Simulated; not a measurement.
Problem. Rf II, configuration [Rn] 5f14 6d1 7s2 (the NIST ground configuration). All-electron calculation, Dirac Kohn-Sham, BLYP, spin-unpolarised, spherical densities, finite nucleus; open shells fill j = l - 1/2 first; Fermi nuclear charge, rms radius 5.95 fm (estimated from 0.836 A^(1/3) + 0.57 fm). Program: a radial shooting solver on a logarithmic mesh with Libxc functionals. Some entries of the table are withheld. Estimate them.

orbital  occ.  eigenvalue (Ry)  r(max) (bohr)
1s1/2       2        -11549.61       0.006357
2s1/2       2        -2266.366        0.03978
2p1/2       2              (1)        0.02712
2p3/2       4              (2)        0.03777
3s1/2       2        -594.0386         0.1133
3p1/2       2        -562.3470         0.1039
3p3/2       4        -436.7093         0.1247
3d3/2       4        -386.9527        0.09486
3d5/2       6        -363.6132         0.1002
4s1/2       2        -162.2202         0.2510
4p1/2       2        -147.1770         0.2457
4p3/2       4        -112.4771         0.2845
4d3/2       4        -88.84710         0.2708
4d5/2       6        -82.84358         0.2813
4f5/2       6        -51.71029         0.2329
4f7/2       8        -50.00444         0.2373
5s1/2       2        -38.82490         0.5064
5p1/2       2        -32.42604         0.5145
5p3/2       4        -23.11676         0.5905
5d3/2       4              (3)         0.6196
5d5/2       6              (4)         0.6427
6s1/2       2         -6.20873          1.049
6p1/2       2         -4.21564          1.126
6p3/2       4         -2.71042          1.343
5f5/2       6         -1.95841         0.7353
5f7/2       8         -1.73897         0.7512
7s1/2       2         -0.90444          2.656
6d3/2       1         -0.72347          1.824
6d5/2       0         -0.64344          1.953

Solution. 
(1) 2p1/2 eigenvalue (Ry): -2199.622
(2) 2p3/2 eigenvalue (Ry): -1670.934
(3) 5d3/2 eigenvalue (Ry): -13.77195
(4) 5d5/2 eigenvalue (Ry): -12.41273

The run behind this took 0.28 s of wall time on one thread (processor not recorded).
